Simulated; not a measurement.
Computed order of ionisation of roentgenium. At each step one electron was removed from each of the four highest sub-shells of the ion before, moves of one valence electron (up to charge 6) and the configuration listed by NIST were tried, and the lowest configuration was kept. All-electron calculation, Dirac Kohn-Sham, PBE, spin-unpolarised, spherical densities, finite nucleus; Fermi nuclear charge, rms radius of each element as measured or else 0.836 A^(1/3) + 0.57 fm. Program: a radial shooting solver on a logarithmic mesh with Libxc functionals. Sub-shells are occupied by j as written (lower j first in brackets).

species,lowest configuration found,margin to the next tried (eV),IE (eV)
Rg28+,"[Hg] 5f(5/2: 3, 7/2: 0)",0.727,759.05
Rg29+,"[Xe] 4f14 5d10 5f(5/2: 3, 7/2: 0) 6s1",4.691,787.40
Rg30+,"[Xe] 4f14 5d10 5f(5/2: 3, 7/2: 0)",8.174,827.68
Rg31+,"[Xe] 4f14 5d10 5f(5/2: 2, 7/2: 0)",195.10,865.82
Rg32+,"[Xe] 4f14 5d10 5f(5/2: 1, 7/2: 0)",195.87,904.47
Rg33+,[Xe] 4f14 5d10,196.61,1140.9
Rg34+,"[Xe] 4f14 5d(3/2: 4, 5/2: 5)",36.331,1182.0
Rg35+,"[Xe] 4f14 5d(3/2: 4, 5/2: 4)",36.914,1223.3
Rg36+,"[Xe] 4f14 5d(3/2: 4, 5/2: 3)",37.502,1265.0
Rg37+,"[Xe] 4f14 5d(3/2: 4, 5/2: 2)",38.095,1307.1
Rg38+,"[Xe] 4f14 5d(3/2: 4, 5/2: 1)",38.694,1349.4
Rg39+,"[Xe] 4f14 5d(3/2: 4, 5/2: 0)",39.299,1432.0

Spin polarisation and multiplet splitting are left out, so open shells lie too high by an amount that depends on their filling.

Cost: 13 timed runs behind this took 0.14 to 0.24 s of wall time each (median 0.18 s), on one thread (processor not recorded).
